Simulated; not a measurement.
Results of a calculation; reference values are marked as such.
Dispersion coefficients C6 (hartree bohr^6) between ground-configuration atoms and ions, from the Casimir-Polder integral (3/pi) of alpha_A(iw) alpha_B(iw). Code: a radial shooting solver on a logarithmic mesh with Libxc functionals. Model: scalar-relativistic Kohn-Sham, LDA (Slater exchange, Perdew-Wang correlation), spin-polarised, spherical densities, finite nucleus; open shells are filled with parallel spins first (spin-orbit coupling, left out, can overturn this in heavy ions); Fermi nuclear charge, rms radius of each element as measured or else 0.836 A^(1/3) + 0.57 fm. Response by self-consistent Sternheimer equations with the Hartree and adiabatic LDA kernel, the relativistic mass of each level held fixed and spin-orbit coupling left out. For heavy and open-shell atoms this level of theory can miss by tens of per cent.

C6,Sm+,Nd,Db2+,Sc,Hs,Mg+
Sm+,662.8,,,,,
Nd,1419,3125,,,,
Db2+,317.6,627.8,185.3,,,
Sc,954.4,2083,431.9,1398,,
Hs,581.7,1174,323.6,806.2,574.5,
Mg+,285.7,613.8,134.9,415.3,249.7,124.8

Static polarisabilities (bohr^3): Sm+ ([Xe] 4f6 6s1) 75.16, Nd ([Xe] 4f4 6s2) 188.8, Db2+ ([Rn] 5f14 6d2 7s1) 22.90, Sc ([Ar] 3d1 4s2) 114.7, Hs ([Rn] 5f14 6d6 7s2) 45.79, Mg+ ([Ne] 3s1) 30.35. The combination rule 2 Ca Cb / ((alpha_b/alpha_a) Ca + (alpha_a/alpha_b) Cb) gives 323.7 for Hs-Db2+, against 323.6 from the integral.

Time and hardware: 6 timed runs behind this took 0.95 to 7.2 s of wall time each (median 3.9 s), on one thread (processor not recorded).
